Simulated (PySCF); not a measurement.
Match the calculated data to a structure.

All candidates are C4H12BN.

| technique | computed result |
| --- | --- |
| XPS | B1s 195.1, C1s 289.8, C1s 290.2 (×3), N1s 405.1 eV [ΔSCF SCAN, pcX-2 on the ionised atom, pcseg-1 elsewhere, spin-free X2C] |
| Triplet | lowest triplet excitation (Tamm–Dancoff): 6.24 eV [TDA PBE0/def2-SVPD] |
| NMR, other nuclei | isotropic shieldings of nuclei other than C and H, by class: 54 (1 B), 154 (1 N) ppm [GIAO B3LYP/pcSseg-1] |
| 13C NMR | chemical shifts (computed TMS as zero) by class: 27.8 (3 C), 22.1 (1 C) ppm [GIAO B3LYP/pcSseg-1] |
| Rotational structure | rotational constants A, B, C: 4.387, 2.496, 2.439 GHz [PBE0-D3(BJ)/def2-SVP] |
| UV, strongest line | among the 10 lowest singlet transitions: S5 at 8.15 eV (152 nm, f = 0.128) [TDDFT PBE0/def2-SVPD] |

The electronic properties come from PySCF, for the isolated species, density fitting. Levels stand in brackets. Geometry: PBE0-D3(BJ)/def2-SVP; no solvent, vibrations or thermal averaging. NMR values are class means; diastereotopic atoms form classes of their own.

Task: Which candidate is it?
A. `[BH3-][N@H+](C)CC=C`
B. `[BH3-][NH2+]CCC=C`
C. `CC(C)(C)BN`
D. `CCNB(C)C`
E. `[BH3-][NH2+]C1CCC1`

Result: C. It is `CC(C)(C)BN`. Numbering: `[CH3:1][C:2]([CH3:3])([CH3:4])[BH:5][NH2:6]`. 4 carbons fall into 2 classes; from least to most shielded: methyl carbon [C1/C3/C4] (27.8 ppm, 3 C, up to 2.7 ppm apart in this geometry), sp3 carbon bound to boron [C2] (22.1 ppm). The other shieldings belong to: 54 ppm, three-coordinate boron [B5]; 154 ppm, boron-bound nitrogen [N6]. The core levels belong to: B1s 195.1 eV, three-coordinate boron [B5]; C1s 289.8 eV, sp3 carbon bound to boron [C2]; C1s 290.2 eV, methyl carbon [C1/C3/C4]; N1s 405.1 eV, boron-bound nitrogen [N6]. One atom of each topological class was ionised and stands for its class. The optimised geometry has point group Cs and is an asymmetric top.

The others, at the same levels:
- `CCNB(C)C` fails: its computed core binding energies are B1s 194.8, C1s 289.6 (×2), C1s 290.6, C1s 291.5, N1s 404.5 eV, lowest triplet excitation (Tamm–Dancoff) is 5.97 eV (against 6.24 eV) and strongest line among the 10 lowest singlet transitions is S2 at 7.40 eV (168 nm, f = 0.204) (against S5 at 8.15 eV).
- `[BH3-][N@H+](C)CC=C` fails: its computed core binding energies are B1s 193.5, C1s 290.9, C1s 291.2, C1s 292.2, C1s 292.2, N1s 406.9 eV, rotational constant A is 6.664 GHz (against 4.387 GHz) and smallest rotational constant is 1.689 GHz (against 2.439 GHz).
- `[BH3-][NH2+]CCC=C` fails: its computed core binding energies are B1s 193.5, C1s 290.6, C1s 291.0, C1s 291.2, C1s 292.2, N1s 407.1 eV, lowest triplet excitation (Tamm–Dancoff) is 4.35 eV (against 6.24 eV) and strongest line among the 10 lowest singlet transitions is S6 at 7.38 eV (168 nm, f = 0.174) (against S5 at 8.15 eV).
- `[BH3-][NH2+]C1CCC1` fails: its computed core binding energies are B1s 193.5, C1s 291.0 (×2), C1s 291.0, C1s 292.1, N1s 407.2 eV, rotational constant A is 7.846 GHz (against 4.387 GHz) and smallest rotational constant is 1.913 GHz (against 2.439 GHz).

Each candidate is one conformer, not necessarily the lowest. Dipoles, sizes and rotational constants follow the conformer. The torsions of the flexible species, by atom-mapped SMILES:
- `[CH3:1][C:2]([CH3:3])([CH3:4])[BH:5][NH2:6]`: C1–C2–B5–N6 0°, H–N6–B5–C2 180°, H–N6–B5–C2 0°
- `[CH3:1][CH2:2][NH:3][B:4]([CH3:5])[CH3:6]`: C1–C2–N3–B4 -116°, C2–N3–B4–C5 179°
- `[BH3-:1][N@H+:2]([CH3:3])[CH2:4][CH:5]=[CH2:6]`: B1–N2–C4–C5 -170°, N2–C4–C5–C6 110°
- `[BH3-:1][NH2+:2][CH2:3][CH2:4][CH:5]=[CH2:6]`: B1–N2–C3–C4 74°, N2–C3–C4–C5 62°, C3–C4–C5–C6 -103°
- `[BH3-:1][NH2+:2][CH:3]1[CH2:4][CH2:5][CH2:6]1`: B1–N2–C3–C4 -65°

Timing: 12 timed runs behind this (inputs of 18 atoms) needed 14 s to 4 min of wall time each (median 83 s), on one thread of Arm Neoverse V1 (where recorded). Of these: B3LYP/pcSseg-1 NMR shielding, 14 s; PBE0-D3(BJ)/def2-SVP geometry optimisation (3 runs), 33 to 99 s each; TDDFT PBE0/def2-SVPD (3 runs), 2.4 to 4 min each. The times give a sense of scale, and aren't a controlled comparison. Some hosts were shared, so the times are rough.
